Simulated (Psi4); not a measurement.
C5H5Ga (SMILES [Ga+].c1cc[cH-]c1), singlet, at a GFN2-xTB geometry (such geometries of metal compounds can be far from the true shape), with bond 7-2 at 2.0 times its length. Base run: CAM-B3LYP/STO-3G (Psi4 1.11).

Geometry (Å):
```xyz
11

Ga     0.8205     0.0783    -0.8439
C     -0.2266    -1.0913     1.1180
C     -1.2369    -0.9698     0.1470
C     -1.5278     0.3974    -0.0088
C     -0.6973     1.1209     0.8658
C      0.1069     0.2008     1.5622
H      0.5076    -2.9415     1.9512
H     -1.7767    -1.7859    -0.3079
H     -2.3286     0.8086    -0.6036
H     -0.7526     2.1815     1.0561
H      0.7734     0.4355     2.3775
```
Charge 0, spin multiplicity 1.
All else is at Psi4's defaults (density fitting).
Base energy -2092.99288 Eh.

Each row names what was changed in the base input (with any setting that the change needs).

```
change                      ΔE vs base (mEh)  SCF cycles  grid points  basis functions        outcome
--------------------------  ----------------  ----------  -----------  ---------------  -------------
base                                   0.000          34       231472               48      converged
dft_radial_scheme = becke             -0.032          34       204756               48      converged
e_convergence = 1e-10                  0.000          42       231472               48      converged
dft_radial_points = 35                21.449          33       109996               48      converged
dft_spherical_points = 434            -0.002          34       332232               48      converged
dft_radial_points = 99                -0.041          34       304296               48      converged
scf_type = dfdirj+link                     -           -            -                -  input refused
dft_spherical_points = 194            -0.007          34       148867               48      converged
scf_type = mem_df                      0.000          34       231472               48      converged
scf_type = cd                              -           -            -                -  input refused
scf_type = disk_df                     0.000          34       231472               48      converged
ints_tolerance = 1e-8                  0.000          34       231472               48      converged
level_shift = 1.0                      0.000          59       231472               48      converged
```

- scf_type = dfdirj+link: ended with `psi4.driver.p4util.exceptions.ValidationError: SCF: SCF_TYPE (DFDIRJ+LINK) not supported for range-separated functionals, plese use SCF_TYPE = 'DF' to automatically select the correct JK build.`
- scf_type = cd: ended with `psi4.driver.p4util.exceptions.ValidationError: SCF: SCF_TYPE (CD) not supported for range-separated functionals, plese use SCF_TYPE = 'DF' to automatically select the correct JK build.`
